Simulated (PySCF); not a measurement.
From one molecule to another.

First species: C5H9FO2.
SMILES: `O=C([C@H](C)F)OCC`

Second species: C6H3FO2.
InChI=1S/C6H3FO2/c1-2-4-3-5(8)9-6(4)7/h1H,3H2

Levels: PBE0/def2-SVPD for dipole moment, HOMO energy, LUMO energy, HOMO–LUMO gap, static isotropic polarisability and electronic spatial extent ⟨r²⟩ about the centre of nuclear charge; TDDFT PBE0/def2-SVPD for lowest singlet excitation; TDA PBE0/def2-SVPD for lowest triplet excitation (Tamm–Dancoff); GFN2-xTB for rotational constant A and rotational constant C. Geometries: GFN2-xTB. All species are isolated and taken at one optimised geometry, non-relativistic unless stated. Electronic properties by PySCF.

Dipoles, sizes and rotational constants follow the conformer. The torsions of the flexible species, by atom-mapped SMILES:
- `[CH3:1][CH2:2][O:3][C:4](=[O:5])[C@H:6]([CH3:7])[F:8]`: C1–C2–O3–C4 84°, C2–O3–C4–O5 0°, O3–C4–C6–C7 104°

Question: Which has the higher HOMO–LUMO gap?

Answer: The first: 8.12 eV against 5.84 eV, a difference of 2.28 eV.

Question: Which has the higher LUMO energy?

Answer: The first: -0.07 eV against -1.33 eV, a difference of 1.26 eV.

Question: Which has the higher S1 energy?

Answer: The first: 5.90 eV against 5.04 eV, a difference of 0.86 eV.

Question: Which has the higher ⟨r²⟩?

Answer: The second: 1154 bohr² against 1111 bohr², a difference of 43 bohr².

Question: Which of the two has the higher HOMO energy, and by how much?

Answer: The second: -7.17 eV against -8.19 eV, a difference of 1.02 eV.

Question: Which has the higher static isotropic polarisability?

Answer: The second: 75.6 au against 68.8 au, a difference of 6.8 au.

Question: Which has the higher dipole moment?

Answer: The second: 3.02 D against 1.23 D, a difference of 1.79 D.

Question: Which of the two has the higher rotational constant A, and by how much?

Answer: The first: 3.476 GHz against 3.085 GHz, a difference of 0.391 GHz.

On the first: The vertical singlet–triplet gap S1 − T1 is 0.54 eV (TDDFT singlet less Tamm–Dancoff triplet; S1: HOMO→LUMO, weight 0.96; T1: HOMO→LUMO, weight 0.95). The dipole equals about 4.1 × 10⁻³⁰ C·m (1 D = 3.33564 × 10⁻³⁰ C·m).

On the second: The dipole equals about 10.1 × 10⁻³⁰ C·m (1 D = 3.33564 × 10⁻³⁰ C·m). The principal polarisabilities are 45.8, 68.6 and 112.3 au; their mean is the isotropic value.

Run times: of two timed runs behind this (TDDFT PBE0/def2-SVPD; inputs of 12 to 17 atoms), the shorter took 38 s of wall time and the longer 54 s, on one thread of Intel Xeon 6975P-C or Intel Xeon at 2.7 GHz. The hosts were shared with other jobs.
